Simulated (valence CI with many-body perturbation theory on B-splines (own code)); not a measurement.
**Md⁸⁶⁺: what the settings do**

Computed by valence CI with perturbative core correlation (CI+MBPT): five valence electrons over a frozen Dirac-Fock core [Ne], radial functions for each j: 6 s, 6 p, 5 d, 3 f, 1 g, with the one-electron correlation potential Σ1, the two-electron term Σ2, the three-electron term Σ3, Breit, model QED; selected CI, second order for the rest, scaled by the run's own slope (own B-spline code, finite nucleus).

No measured spectrum was set against this ion. As an estimate, large intervals hold to a few tenths of a per cent, small ones and those within an open d or f shell to about a per cent. Among the levels kept, up to 850 cm⁻¹ of a level comes from second order outside the variational space, and about a tenth of that is noise between levels of different J, which matters for small intervals.

The reference run has the lowest level (3s^2 3p1/2^2 3p3/2) J=3/2 and an ionisation energy of 12685.4 eV. Its largest variational space holds 10000 state functions.

Levels are named by their leading jj configuration (3d3/2^4 stands for four electrons in 3d with j = 3/2), which in mixed levels can hold well under half, so a name can repeat and another be missing. Letters in brackets count levels of one name in rising energy.

Changed runs:
A. three-electron term on → off
B. orbitals per symmetry with explicit Σ2 and valence Breit (the others get mean screening factors) 5 → 3
C. QED terms on → off
D. cutoff of virtual states (hartree) 20402 → 460.06 (bad on purpose)

Excitation energies of the reference run in cm⁻¹, and shifts in cm⁻¹:

```csv
Level,Reference,A,B,C,D
(3s^2 3p1/2^2 3d3/2) J=3/2,2780860,+2274,-12,+31330,-1741
(3s^2 3p1/2^2 3d5/2) J=5/2,5694790,+3332,+0.3,+25101,-3024
(3s^2 3p1/2 3p3/2^2) J=3/2,13407800,+124,-96,-2360,-3144
(3s^2 3p1/2 3p3/2^2) J=5/2,13532600,+428,-220,-2255,-3260
(3s^2 3p1/2 3p3/2^2) J=1/2,13724700,+648,-14,-2160,-3176
(3s 3p1/2^2 3p3/2^2) J=5/2,15792500,-999,-158,+100498,-1496
(3s^2 3p1/2 3p3/2 3d3/2) J=3/2 [a],16037700,+502,-79,+55796,-3272
(3s 3p1/2^2 3p3/2^2) J=1/2,16132500,+219,+25,,-2702
(3s^2 3p1/2 3p3/2 3d3/2) J=5/2 [a],16134800,+1821,-202,+31054,-4688
(3s^2 3p1/2 3p3/2 3d3/2) J=1/2 [a],16199600,+1390,-37,+59139,-3867
(3s^2 3p1/2 3p3/2 3d3/2) J=3/2 [b],16220700,+1477,-122,+49324,-3890
(3s^2 3p1/2 3p3/2 3d3/2) J=7/2,16268600,+2245,-299,+28889,-4812
Ionisation energy (eV),12685.4,+0.7,-0.0003,+3.3,-0.8
```

A blank means that the level has no clear partner in that run.

Timing: 5 timed runs behind this took 22 to 28 s of wall time each (median 26 s), on one thread of Intel Xeon Platinum 8259CL (Skylake/Cascade Lake). The hosts were shared, so the times are rough.
